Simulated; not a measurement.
The numbers below are computed, except where a source is named.
Xe, configuration [Xe].

Level of theory: scalar-relativistic Kohn-Sham, LDA (Slater exchange, VWN5 correlation), spin-polarised, spherical densities, finite nucleus; Fermi nuclear charge, rms radius 4.7859 fm (a radial shooting solver on a logarithmic mesh with Libxc functionals).

Energy parts (eV):
total: -202483.222
kinetic: 212862.228
electron-nucleus: -490226.250
Hartree: 79795.740
exchange-correlation: -4914.939

Orbitals (lengths in bohr, moments of r in powers of bohr):
1s: occ. 2; eigenvalue (eV) -34332.81; <1/r> 58.05; <r> 0.02668
2s: occ. 2; eigenvalue (eV) -5344.379; <1/r> 13.32; <r> 0.1147
2p: occ. 6; eigenvalue (eV) -4798.405; <1/r> 12.72; <r> 0.1003
3s: occ. 2; eigenvalue (eV) -1092.680; <1/r> 4.784; <r> 0.3069
3p: occ. 6; eigenvalue (eV) -916.2878; <1/r> 4.548; <r> 0.3047
3d: occ. 10; eigenvalue (eV) -653.8665; <1/r> 4.310; <r> 0.2811
4s: occ. 2; eigenvalue (eV) -196.9759; <1/r> 1.954; <r> 0.7170
4p: occ. 6; eigenvalue (eV) -141.0279; <1/r> 1.793; <r> 0.7653
4d: occ. 10; eigenvalue (eV) -59.4558; <1/r> 1.513; <r> 0.8778
5s: occ. 2; eigenvalue (eV) -19.9835; <1/r> 0.7080; <r> 1.855
5p: occ. 6; eigenvalue (eV) -8.3856; <1/r> 0.5639; <r> 2.310
6s: occ. 0; eigenvalue (eV) -0.4977; <1/r> 0.1864; <r> 6.898

The highest occupied level is 5p at -8.386 eV. The electron density at the nucleus is 2.795e+05 e/bohr^3 (large components only).

Run time: the calculation behind this took 0.28 s (wall time) on one thread (processor not recorded).
